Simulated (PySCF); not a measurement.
**Ionisation energy of Th⁶⁶⁺ by level of theory**

Th⁶⁶⁺ [Ar] 3d6 [3d3/2^4 3d5/2^2, M_J = 4] → Th⁶⁷⁺ [Ar] 3d5 [3d3/2^4 3d5/2^1, M_J = 5/2], as a difference of total energies. Calculation: PySCF 2.14, in an uncontracted even-tempered set (15 s from 23 bohr⁻², ratio 2.8; 13 p from 29 bohr⁻², ratio 2.8; 8 d from 29 bohr⁻², ratio 2.8; 3 f from 99 bohr⁻², ratio 3); the two-component X2C-1e Hamiltonian. Correlated levels: [Ne] frozen; the 72 highest virtual spinors dropped. "Screened" scales the spin-orbit matrix elements by Boettger's factors to mimic the two-electron term; Breit and QED terms are absent.

```json
{"method": "GHF (spin-free)", "ionisation energy (eV)": "7700.6"}
{"method": "GMP2 (spin-free)", "ionisation energy (eV)": "7701.6"}
{"method": "GHF (screened spin-orbit)", "ionisation energy (eV)": "7651.9"}
{"method": "GMP2 (screened spin-orbit)", "ionisation energy (eV)": "7651.6"}
```

Breit and QED terms and the two-electron picture change are absent.

The spin-free rows relax to the high-spin LS determinant and lack the spin-orbit shift.

The labels give the starting determinants; with spin-orbit coupling the two ends relaxed to ⟨J²⟩ = 20.00, ⟨L²⟩ = 13.80, ⟨S²⟩ = 2.74 and ⟨J²⟩ = 8.75, ⟨L²⟩ = 7.18, ⟨S²⟩ = 2.65.

For comparison: 7650 ± 40 eV (theoretical estimate listed by NIST; NIST Atomic Spectra Database, ionization energies).
